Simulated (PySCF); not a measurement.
Si(Cl)3(SeH) (Cl3HSeSi), SMILES [SeH][Si](Cl)(Cl)Cl. Atoms are numbered in the order given.

```xyz
6

Cl    -0.9006    -1.2346    -1.6471
Si     0.0093    -0.4257     0.0000
Cl    -0.9006    -1.2346     1.6471
Cl     1.9889    -0.9368     0.0000
Se    -0.0528     1.8245     0.0000
H     -1.5257     1.8303     0.0000
```

Geometry optimised at PBE0-D3(BJ)/def2-SVP. The structure was generated by enumeration, and PubChem lists no compound with its InChIKey, so it may never have been made. Other conformers were not sampled.

All values below come from PBE0/def2-TZVP (PySCF).

ESP charges are fitted to the potential on shells at 1.4 to 2.0 van der Waals radii. Atomic charges (e):

```
atom  ESP fit  Mulliken  meta-Löwdin  Löwdin  IAO
----  -------  --------  -----------  ------  ---
Cl1     -0.01     -0.18        -0.26    0.27  ___
Si2     -0.12      0.58         0.86   -1.03  ___
Cl3     -0.01     -0.18        -0.26    0.27  ___
Cl4      0.05     -0.18        -0.26    0.28  ___
Se5     -0.08     -0.19        -0.17    0.15  ___
H6       0.17      0.15         0.09    0.07  ___
```

Q: Some entries are withheld; supply them. (The exact figures need the calculation; the answer reports its results.)

A: 
- Cl1, IAO: -0.28
- Si2, IAO: 0.95
- Cl3, IAO: -0.28
- Cl4, IAO: -0.28
- Se5, IAO: -0.18
- H6, IAO: 0.08

Q: Give the Mayer and Wiberg (Löwdin basis) orders of the bonds. (The exact figures need the calculation; the answer reports its results.)

A: 
```json
[
 {"bond": "Cl1–Si2", "Mayer": "1.21", "Wiberg": "1.86"},
 {"bond": "Si2–Cl3", "Mayer": "1.21", "Wiberg": "1.86"},
 {"bond": "Si2–Cl4", "Mayer": "1.20", "Wiberg": "1.87"},
 {"bond": "Si2–Se5", "Mayer": "1.20", "Wiberg": "1.65"},
 {"bond": "Se5–H6", "Mayer": "0.94", "Wiberg": "1.00"}
]
```
